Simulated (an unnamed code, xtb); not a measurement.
## C3H2FMg−: which of two structures lies lower

We compare X, a triplet given by its coordinates, with Y, a singlet given by its coordinates. Both are isolated ions in the gas phase, relaxed with B3LYP-D3(BJ)/def2-SVPD.

X (Å):

```yaml
atoms:
  - { symbol: C, position_ang: [-1.0807, 0.9068, -0.3317] }
  - { symbol: C, position_ang: [-0.8300, 2.0977, -0.0101] }
  - { symbol: C, position_ang: [-0.5630, 3.3948, 0.3324] }
  - { symbol: F, position_ang: [-0.8903, -2.5283, -0.0516] }
  - { symbol: Mg, position_ang: [-1.5685, -1.0834, -0.9610] }
  - { symbol: H, position_ang: [0.0789, 3.6422, 1.1836] }
  - { symbol: H, position_ang: [-0.9819, 4.2334, -0.2328] }
```

Close contacts (Å): C1–C2 1.26, C1–Mg5 2.14, C2–C3 1.37, F4–Mg5 1.84, C3–H6 1.09, C3–H7 1.09.

Y (Å):

```json
{"atom": "C", "x (Å)": "-1.4797", "y (Å)": "1.6808", "z (Å)": "0.4515"}
{"atom": "C", "x (Å)": "-0.2415", "y (Å)": "1.5489", "z (Å)": "0.1753"}
{"atom": "C", "x (Å)": "1.0988", "y (Å)": "1.4251", "z (Å)": "-0.0312"}
{"atom": "F", "x (Å)": "-5.1663", "y (Å)": "1.7537", "z (Å)": "-0.2565"}
{"atom": "Mg", "x (Å)": "-3.3514", "y (Å)": "1.6543", "z (Å)": "-0.2134"}
{"atom": "H", "x (Å)": "1.7161", "y (Å)": "2.2854", "z (Å)": "-0.3073"}
{"atom": "H", "x (Å)": "1.6059", "y (Å)": "0.4610", "z (Å)": "0.0721"}
```

Close contacts (Å): C1–C2 1.28, C1–Mg5 1.99, C2–C3 1.36, F4–Mg5 1.82, C3–H6 1.09, C3–H7 1.09.

Q: Estimate E(Y) − E(X) at the level CCSD(T)/def2-SVPD.

A: Calculated at CCSD(T)/def2-SVPD: E(Y) − E(X) = −5.8 kcal/mol, so structure Y lies lower.

The same difference at several levels:

```
                 level                geometry  E(Y) − E(X) (kcal/mol)  departure from the last row (kcal/mol)  job, with rough time for the two
B3LYP-D3(BJ)/def2-SVPD  B3LYP-D3(BJ)/def2-SVPD                      −8.7                                    −2.9                optimisation, 63 s
          HF/def2-SVPD  B3LYP-D3(BJ)/def2-SVPD                     +23.3                                   +29.1           part of the CCSD(T) run
         MP2/def2-SVPD  B3LYP-D3(BJ)/def2-SVPD                     −17.0                                   −11.2           part of the CCSD(T) run
     CCSD(T)/def2-SVPD  B3LYP-D3(BJ)/def2-SVPD                      −5.8                                                        single point, 36 s
```

HF/def2-SVPD puts the two in the other order. The largest departure from CCSD(T)/def2-SVPD is that of HF/def2-SVPD, 29.1 kcal/mol. Levels run at GFN2-xTB geometries aren't shown. MP2 in a larger basis moves the difference by −2.7 kcal/mol, a step that isn't added because spin contamination makes open-shell MP2 unreliable in this search.

With harmonic frequencies from B3LYP-D3(BJ)/def2-SVPD (ideal gas, rigid rotor, one conformer each, 298.15 K, 1 atm): the zero-point term adds +0.2 kcal/mol; ΔH is −5.7 and ΔG −4.1 kcal/mol.

Open shells are spin-unrestricted, with notable spin contamination under HF/def2-SVPD, MP2/def2-SVPD, CCSD(T)/def2-SVPD. The correlated steps freeze 5 core orbitals; the last core shell of Mg is correlated, in a basis made for valence electrons. ΔG holds the spin degeneracy. Run with the unnamed code; the last row on 2 threads of AMD EPYC 9B45 (Zen 5) on a shared host.

Timing: 14 timed runs behind this (inputs of 7 atoms), on 2 threads of AMD EPYC 9B45 (Zen 5). The machines were shared, so the times are rough. The unnamed code was a development build.
